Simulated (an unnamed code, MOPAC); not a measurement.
Molecule: PNH, charge 1, multiplicity 1. SMILES: P#[NH+]
Geometry: optimised at B3LYP-D3(BJ)/def2-TZVP (unnamed code).

Wanted: vertical ionisation energy to the doublet, in eV. Conventions: each state is the SCF solution reached for its charge and spin; non-relativistic; no dispersion term unless named; UHF or UKS for open shells; no spin-orbit coupling. First-principles rows: single points at B3LYP-D3(BJ) geometries (unnamed code). Semi-empirical rows: differences of heats of formation at the shared geometry for vertical values.

```
species            coefficient  E at B3LYP/STO-3G (unnamed code), Eh  E at PBE/def2-TZVPD (unnamed code), Eh  heat of formation at PM6 (MOPAC), kcal/mol
-----------------  -----------  ------------------------------  --------------------------------  ------------------------------------------
charge 2, doublet           +1                      -391.11357                        -395.43384                                      663.97
charge 1, singlet           -1                      -391.85652                        -396.19445                                      218.42
```

 1 Eh = 27.2114 eV and 1 eV = 23.0605 kcal/mol.

### Question
Work the quantity out at each level.

### Answer

- B3LYP/STO-3G: the sum of coefficient times E is 0.74295 Eh, or 20.217 eV. Result: 20.22 eV.
- PBE/def2-TZVPD: the sum of coefficient times E is 0.76061 Eh, or 20.697 eV. Result: 20.70 eV.
- PM6: the sum of coefficient times heat of formation is 445.55 kcal/mol, or 19.32 eV.
